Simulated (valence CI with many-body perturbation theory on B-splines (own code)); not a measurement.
**E1 line list for No LXIX**

Computed by configuration interaction combined with many-body perturbation theory (CI+MBPT): six valence electrons over a frozen Dirac-Fock core [Ar] 3d10, radial functions for each j: 9 s, 9 p, 8 d, 6 f, 3 g, 1 h, with the one-electron correlation potential Σ1 (screened to all orders), the two-electron term Σ2, the three-electron term Σ3, Breit, model QED; selected single and double excitations, second order for the rest, scaled by the run's own slope (own B-spline code, finite nucleus).

No measured spectrum was set against this ion. As an estimate, large intervals hold to a few tenths of a per cent, small ones and those within an open d or f shell to about a per cent. Among the levels kept, up to 680 cm⁻¹ of a level comes from second order outside the variational space, and about a tenth of that is noise between levels of different J, which matters for small intervals.

Lines 1 to 50 of 179 in falling wavelength, among levels below 6747.2 × 10³ cm⁻¹, chosen from the strongest by gf and those to the six lowest levels. Wavelengths and rates use the calculated energies. Electric multipoles are in the length gauge with retardation, E1 and E2 with the static RPA response of the core. Weak lines are less certain than strong ones. Lines between different terms over intervals too small for the method are left out, as are lines whose strength nearly cancels. The highest levels of a list are the least certain.

Levels are named by their leading jj configuration (3d3/2^4 stands for four electrons in 3d with j = 3/2), which in mixed levels can hold well under half, so a name can repeat and another be missing. Letters in brackets count levels of one name in rising energy.

| λ vac (nm) | Upper | Lower | A (s⁻¹) | S (a.u.) |
| --- | --- | --- | --- | --- |
| 41.90 | (4s 4p1/2^2 4p3/2^3) J=2 | (4s^2 4p1/2^2 4p3/2 4f7/2) J=3 | 2.89e+05 | 5.25e-05 |
| 33.36 | (4s 4p1/2^2 4p3/2^3) J=1 | (4s^2 4p1/2^2 4p3/2 4f7/2) J=2 | 1.65e+05 | 9.09e-06 |
| 20.87 | (4s 4p1/2^2 4p3/2^3) J=2 | (4s^2 4p1/2^2 4p3/2 4f5/2) J=1 | 9.53e+05 | 2.14e-05 |
| 20.02 | (4s 4p1/2^2 4p3/2^3) J=2 | (4s^2 4p1/2^2 4p3/2 4f5/2) J=2 | 6.15e+06 | 1.22e-04 |
| 18.92 | (4s^2 4p1/2 4p3/2^2 4d3/2) J=3 [b] | (4s^2 4p1/2^2 4d5/2^2) J=4 | 2.25e+05 | 5.26e-06 |
| 18.42 | (4s 4p1/2^2 4p3/2^3) J=2 | (4s^2 4p1/2^2 4p3/2 4f5/2) J=3 | 6.90e+05 | 1.06e-05 |
| 15.69 | (4s 4p1/2^2 4p3/2^3) J=1 | (4s^2 4p1/2^2 4p3/2 4f5/2) J=1 | 6.20e+06 | 3.55e-05 |
| 15.22 | (4s^2 4p1/2 4p3/2^2 4d3/2) J=1 [a] | (4s^2 4p1/2^2 4p3/2 4f7/2) J=2 | 2.83e+05 | 1.48e-06 |
| 15.21 | (4s 4p1/2^2 4p3/2^3) J=1 | (4s^2 4p1/2^2 4p3/2 4f5/2) J=2 | 4.07e+07 | 2.12e-04 |
| 14.21 | (4s^2 4p1/2 4p3/2^2 4d3/2) J=3 [a] | (4s^2 4p1/2^2 4p3/2 4f7/2) J=2 | 2.40e+05 | 2.38e-06 |
| 14.11 | (4s 4p1/2^2 4p3/2^3) J=2 | (4s^2 4p1/2^2 4d3/2 4d5/2) J=2 | 5.76e+05 | 3.99e-06 |
| 13.32 | (4s^2 4p1/2 4p3/2^2 4d3/2) J=2 [a] | (4s^2 4p1/2^2 4p3/2 4f7/2) J=3 | 7.38e+05 | 4.30e-06 |
| 13.11 | (4s 4p1/2^2 4p3/2^3) J=2 | (4s^2 4p1/2^2 4d3/2 4d5/2) J=3 | 3.09e+05 | 1.72e-06 |
| 12.68 | (4s^2 4p1/2 4p3/2^2 4d3/2) J=3 [a] | (4s^2 4p1/2^2 4p3/2 4f7/2) J=4 | 4.85e+05 | 3.42e-06 |
| 12.49 | (4s^2 4p1/2 4p3/2^2 4d3/2) J=3 [a] | (4s^2 4p1/2^2 4p3/2 4f7/2) J=3 | 1.69e+06 | 1.14e-05 |
| 12.14 | (4s^2 4p1/2 4p3/2^2 4d3/2) J=2 [b] | (4s^2 4p1/2^2 4p3/2 4f7/2) J=2 | 2.34e+06 | 1.03e-05 |
| 11.54 | (4s 4p1/2^2 4p3/2^3) J=1 | (4s^2 4p1/2^2 4d3/2 4d5/2) J=2 | 7.02e+06 | 1.60e-05 |
| 10.09 | (4s^2 4p1/2 4p3/2^2 4d3/2) J=2 [a] | (4s^2 4p1/2^2 4p3/2 4f5/2) J=1 | 2.30e+07 | 5.82e-05 |
| 10.06 | (4s^2 4p1/2 4p3/2^2 4d3/2) J=1 [a] | (4s^2 4p1/2^2 4p3/2 4f5/2) J=1 | 3.92e+06 | 5.91e-06 |
| 10.04 | (4s^2 4p1/2 4p3/2^2 4d3/2) J=3 [a] | (4s^2 4p1/2^2 4p3/2 4f5/2) J=4 | 1.41e+06 | 4.94e-06 |
| 9.884 | (4s^2 4p1/2 4p3/2^2 4d3/2) J=2 [a] | (4s^2 4p1/2^2 4p3/2 4f5/2) J=2 | 5.91e+06 | 1.41e-05 |
| 9.855 | (4s^2 4p1/2 4p3/2^2 4d3/2) J=1 [a] | (4s^2 4p1/2^2 4p3/2 4f5/2) J=2 | 1.55e+07 | 2.20e-05 |
| 9.835 | (4s^2 4p1/2^2 4d3/2^2) J=2 | (4s^2 4p1/2^2 4p3/2 4d5/2) J=1 | 2.87e+07 | 6.73e-05 |
| 9.638 | (4s^2 4p1/2 4p3/2^2 4d3/2) J=4 | (4s^2 4p1/2^2 4p3/2 4f5/2) J=4 | 8.05e+07 | 3.20e-04 |
| 9.478 | (4s^2 4p1/2 4p3/2^2 4d3/2) J=2 [a] | (4s^2 4p1/2^2 4p3/2 4f5/2) J=3 | 3.79e+06 | 7.95e-06 |
| 9.421 | (4s^2 4p1/2 4p3/2^2 4d3/2) J=3 [a] | (4s^2 4p1/2^2 4p3/2 4f5/2) J=2 | 8.63e+07 | 2.49e-04 |
| 9.357 | (4s^2 4p1/2^2 4d3/2^2) J=2 | (4s^2 4p1/2^2 4p3/2 4d5/2) J=3 | 4.36e+07 | 8.82e-05 |
| 9.051 | (4s^2 4p1/2 4p3/2^2 4d3/2) J=3 [a] | (4s^2 4p1/2^2 4p3/2 4f5/2) J=3 | 6.11e+06 | 1.57e-05 |
| 8.788 | (4s^2 4p1/2^2 4d3/2^2) J=0 | (4s^2 4p1/2^2 4p3/2 4d5/2) J=1 | 6.35e+06 | 2.13e-06 |
| 8.719 | (4s^2 4p1/2 4p3/2^2 4d3/2) J=4 | (4s^2 4p1/2^2 4p3/2 4f5/2) J=3 | 1.76e+08 | 5.18e-04 |
| 8.614 | (4s^2 4p1/2 4p3/2^2 4d3/2) J=2 [b] | (4s^2 4p1/2^2 4p3/2 4f5/2) J=1 | 7.64e+07 | 1.21e-04 |
| 8.466 | (4s^2 4p1/2 4p3/2^2 4d3/2) J=2 [b] | (4s^2 4p1/2^2 4p3/2 4f5/2) J=2 | 7.74e+07 | 1.16e-04 |
| 8.417 | (4s^2 4p1/2 4p3/2^2 4d3/2) J=1 [a] | (4s^2 4p1/2^2 4d3/2 4d5/2) J=1 | 3.32e+06 | 2.93e-06 |
| 8.377 | (4s^2 4p1/2^2 4d3/2^2) J=2 | (4s^2 4p1/2^2 4p3/2 4d5/2) J=2 | 8.11e+06 | 1.18e-05 |
| 8.351 | (4s^2 4p1/2 4p3/2^2 4d3/2) J=0 | (4s^2 4p1/2^2 4d3/2 4d5/2) J=1 | 5.38e+06 | 1.55e-06 |
| 8.208 | (4s^2 4p1/2 4p3/2^2 4d3/2) J=3 [b] | (4s^2 4p1/2^2 4p3/2 4f5/2) J=4 | 6.57e+06 | 1.26e-05 |
| 8.189 | (4s^2 4p1/2 4p3/2^2 4d3/2) J=2 [a] | (4s^2 4p1/2^2 4d3/2 4d5/2) J=2 | 6.57e+06 | 8.90e-06 |
| 8.169 | (4s^2 4p1/2 4p3/2^2 4d3/2) J=1 [a] | (4s^2 4p1/2^2 4d3/2 4d5/2) J=2 | 8.13e+06 | 6.57e-06 |
| 8.166 | (4s^2 4p1/2 4p3/2^2 4d3/2) J=2 [b] | (4s^2 4p1/2^2 4p3/2 4f5/2) J=3 | 7.37e+06 | 9.90e-06 |
| 8.140 | (4s^2 4p1/2 4p3/2^3) J=2 | (4s^2 4p1/2^2 4p3/2 4d5/2) J=1 | 5.29e+06 | 7.03e-06 |
| 7.868 | (4s^2 4p1/2 4p3/2^2 4d3/2) J=3 [a] | (4s^2 4p1/2^2 4d3/2 4d5/2) J=2 | 5.55e+06 | 9.34e-06 |
| 7.844 | (4s^2 4p1/2 4p3/2^2 4d3/2) J=2 [a] | (4s^2 4p1/2^2 4d3/2 4d5/2) J=3 | 1.35e+06 | 1.60e-06 |
| 7.809 | (4s^2 4p1/2 4p3/2^3) J=2 | (4s^2 4p1/2^2 4p3/2 4d5/2) J=3 | 1.34e+06 | 1.58e-06 |
| 7.786 | (4s^2 4p1/2 4p3/2^2 4d3/2) J=3 [b] | (4s^2 4p1/2^2 4p3/2 4f5/2) J=2 | 6.19e+06 | 1.01e-05 |
| 7.767 | (4s^2 4p1/2 4p3/2^2 4d3/2) J=2 [c] | (4s^2 4p1/2^2 4p3/2 4f5/2) J=1 | 4.47e+07 | 5.17e-05 |
| 7.647 | (4s^2 4p1/2 4p3/2^2 4d3/2) J=2 [c] | (4s^2 4p1/2^2 4p3/2 4f5/2) J=2 | 6.66e+06 | 7.35e-06 |
| 7.627 | (4s^2 4p1/2 4p3/2^2 4d3/2) J=1 [b] | (4s^2 4p1/2^2 4p3/2 4f5/2) J=1 | 6.35e+06 | 4.17e-06 |
| 7.550 | (4s^2 4p1/2 4p3/2^2 4d3/2) J=3 [a] | (4s^2 4p1/2^2 4d3/2 4d5/2) J=3 | 1.12e+06 | 1.67e-06 |
| 7.532 | (4s^2 4p1/2 4p3/2^2 4d3/2) J=3 [b] | (4s^2 4p1/2^2 4p3/2 4f5/2) J=3 | 3.01e+07 | 4.45e-05 |
| 7.511 | (4s^2 4p1/2 4p3/2^2 4d3/2) J=1 [b] | (4s^2 4p1/2^2 4p3/2 4f5/2) J=2 | 9.33e+06 | 5.86e-06 |

The run behind this needed 12 min on one thread of Intel Xeon at 2.3 GHz. The host was shared with other jobs, which can slow a run.
